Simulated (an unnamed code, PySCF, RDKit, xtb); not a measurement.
Positional isomers: benzothiophene ethynyl+boryl. Gas-phase values, no solvent. One relaxed conformer stands for each flexible species; it need not be the lowest. Strings in code marks are SMILES.

Quantity: electronic energy of isomers of C10H7BS relative to `Bc1cc2c(C#C)cccc2s1`, in eV. The restricted reference of `Bc1c(C#C)ccc2ccsc12`, `Bc1c(C#C)ccc2sccc12`, `Bc1c(C#C)sc2ccccc12`, `Bc1cc(C#C)c2ccsc2c1`, `Bc1cc(C#C)c2sccc2c1`, `Bc1cc(C#C)cc2sccc12`, `Bc1cc2c(C#C)cccc2s1`, `Bc1cc2cc(C#C)ccc2s1` and `Bc1cc2ccc(C#C)cc2s1` is unstable towards unrestricted orbitals. Force-field values (RDKit) are differences of steric energies, which aren't made for comparing isomers with other bonds.

Level 1: ωB97X-D3(BJ)/def2-TZVP // PBE0-D3(BJ)/def2-SVP (PySCF)
Level 2: frozen-core MP2/cc-pVDZ // PBE0-D3(BJ)/def2-SVP (unnamed code)
Level 3: GFN2-xTB (xtb)
Level 4: UFF, relaxed from the DFT geometry (RDKit)

```csv
species,level 1,level 2,level 3,level 4
`Bc1cc2cc(C#C)ccc2s1`,0.023,0.052,0.024,-0.033
`Bc1cc(C#C)cc2sccc12`,0.199,___,0.179,___
`Bc1cc2ccc(C#C)cc2s1`,___,0.035,___,___
`Bc1c(C#C)sc2ccccc12`,___,0.104,0.021,0.090
`Bc1cc(C#C)c2sccc2c1`,0.160,0.203,0.194,___
`Bc1c(C#C)ccc2ccsc12`,0.230,0.261,0.163,0.127
`Bc1c(C#C)ccc2sccc12`,___,0.288,0.199,0.186
`Bc1cc(C#C)c2ccsc2c1`,0.154,0.181,0.155,0.019
```

Problem. What belongs in the gaps?

Solution. 
- `Bc1cc(C#C)cc2sccc12`, level 2: 0.238
- `Bc1cc(C#C)cc2sccc12`, level 4: 0.066
- `Bc1cc2ccc(C#C)cc2s1`, level 1: 0.025
- `Bc1cc2ccc(C#C)cc2s1`, level 3: 0.011
- `Bc1cc2ccc(C#C)cc2s1`, level 4: -0.033
- `Bc1c(C#C)sc2ccccc12`, level 1: 0.107
- `Bc1cc(C#C)c2sccc2c1`, level 4: 0.003
- `Bc1c(C#C)ccc2sccc12`, level 1: 0.266
